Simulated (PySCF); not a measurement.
²⁹Si chemical shifts

- GFN2-xTB structure
- GIAO PBE0/pcSseg-1 shieldings
- program: PySCF 2.14
- one computed conformer, no solvent, rapidly exchanging positions averaged, non-relativistic Hamiltonian

Shieldings were converted by a linear fit to measured shifts: ²⁹Si (scatter 8.9 ppm rms, 25.8 ppm with the 6 outliers that the fit left out vs TMS, solution or neat liquid). A few per cent of atoms miss by over 2 rms, more outside the fitted compound classes.

(1) Give the ²⁹Si shifts of `C=CCC(=C=O)[SiH2][SiH3]`, `C=C(C)[C@@H]1C[SiH2]1`, `FC[C@H]([SiH2]F)C(Cl)Cl`.

(2) Order these by ²⁹Si shift, lowest first.
A. CCO[C@@]1([SiH3])C[C@@H]1CC
B. C=C(C)[C@@H]1C[SiH2]1
C. N[Si@@H]1CC[C@H]1F
D. C/N=C/C=N/[SiH2]P
E. F[C@@H]1CN[SiH2]C1

Answers

(1) 
| compound | environment | δ (ppm) |
| --- | --- | --- |
| [CH2:1]=[CH:2][CH2:3][C:4](=[C:5]=[O:6])[SiH2:7][SiH3:8] | Si7: silicon bonded to C, Si, 2 H | -58.1 |
| [CH2:1]=[CH:2][CH2:3][C:4](=[C:5]=[O:6])[SiH2:7][SiH3:8] | Si8: silicon bonded to Si, 3 H | -98.5 |
| C=C(C)[C@@H]1C[SiH2]1 | silicon bonded to 2 C, 2 H, in a 3-membered ring | -128.4 |
| FC[C@H]([SiH2]F)C(Cl)Cl | silicon bonded to C, F, 2 H | -2.6 |

(2) B (-128.4 ppm, silicon bonded to 2 C, 2 H, in a 3-membered ring), A (-61.5 ppm, silicon bonded to C, 3 H), D (-42.2 ppm, silicon bonded to N, P, 2 H), E (-30.0 ppm, silicon bonded to C, N, 2 H, in a 5-membered ring), C (-7.9 ppm, silicon bonded to 2 C, N, H, in a 4-membered ring).

Time and hardware: 8 timed runs behind this (PBE0/pcSseg-1 NMR shielding; inputs of 14 to 25 atoms) took 14 to 65 s of wall time each (median 35 s), on one thread of various Arm Neoverse processors. The hosts were shared with other jobs.
